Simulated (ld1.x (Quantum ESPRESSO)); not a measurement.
Building the PAW potential for F (Z = 9) (PBEsol, scalar-relativistic).

ld1.x (Quantum ESPRESSO) 7.5 input, shortened:

```
&input
   title='F', zed=9., rel=1, dft='PBESOL', iswitch=3,
   config='[He] 2s2 2p5 3d-2'
 /
 &inputp
   pseudotype=3, lpaw=.true., tm=.true., lloc=-1, rcloc=0.65,
   nlcc=.false.,
   which_augfun='PSQ', rmatch_augfun=0.75
 /
6
2S  1  0   2.00   0.00  0.75  0.85  0.0
2S  1  0   0.00  -0.70  0.75  0.85  0.0
2P  2  1   5.00   0.00  1.00  1.20  0.0
2P  2  1   0.00   0.05  1.00  1.20  0.0
3D  3  2  -2.00   0.15  0.90  1.00  0.0
3D  3  2  -2.00   2.40  0.90  1.00  0.0
 &test
   configts(1)='2s2 2p5'
 /
```

All-electron outer shells of the reference configuration (PBEsol, scalar-relativistic, ld1.x):

```csv
shell,level (eV),outermost node (bohr),outermost maximum (bohr)
1s,-661.16,–,0.11
2s,-29.72,0.24,0.76
2p,-11.05,–,0.71
```

Calculated quality:

| Property | Result |
| --- | --- |
| Largest excitation error | -9.5 meV (all-electron minus pseudo) for 2s2 2p1, out of 7 test configurations |
| Lowest eigenvalue of the overlap operator | -14.39 (d channel); it is negative, so in a basis up to 400 Ry S is not positive definite and the file is unfit for use |
| Density cutoff estimated by the generator | 658 Ry |

The ghost test of this file was not conclusive. Its overlap operator is not positive definite in a basis up to 400 Ry (lowest eigenvalue d -14.39), so the file is unfit for use: the generalised eigenproblem breaks down once the basis is large enough, and its test numbers describe a broken file.

Generation and tests took about 2 s on one core of a shared server CPU.
